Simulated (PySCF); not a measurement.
## U (uranium, neutral) across methods

[Rn] 5f4 6d1 7s1, one real determinant (an excited configuration). All numbers are calculated (PySCF 2.14, scalar relativity by spin-free X2C-1e, in cc-pVDZ-X2C (9s8p6d4f1g, 100 functions)).

| method | E (hartree) | mean ε 7s α (eV) | mean ε 6d α (eV) | mean ε 5f α (eV) | Σ⟨r²⟩ (bohr²) | ⟨S²⟩ |
| --- | --- | --- | --- | --- | --- | --- |
| PBE | -27983.74 | -4.001 | -2.086 | -1.479 | 101.1 | 12.001 |
| LDA | -27967.51 | -3.921 | -1.641 | -0.664 | 96.49 | 12.000 |
| PBE0 | -27983.08 | -4.416 | -2.782 | -2.687 | 100.00 | 12.001 |

Question: Estimate the same row for r2SCAN.

Answer: E (hartree) = -27983.11; mean ε 7s α (eV) = -4.087; mean ε 6d α (eV) = -2.361; mean ε 5f α (eV) = -1.790; Σ⟨r²⟩ (bohr²) = 101.4; ⟨S²⟩ = 12.001.

⟨L²⟩ = 40.01 against 72 for a pure L term, so this real determinant mixes terms. Spin-orbit coupling, absent here, splits the open shell strongly.
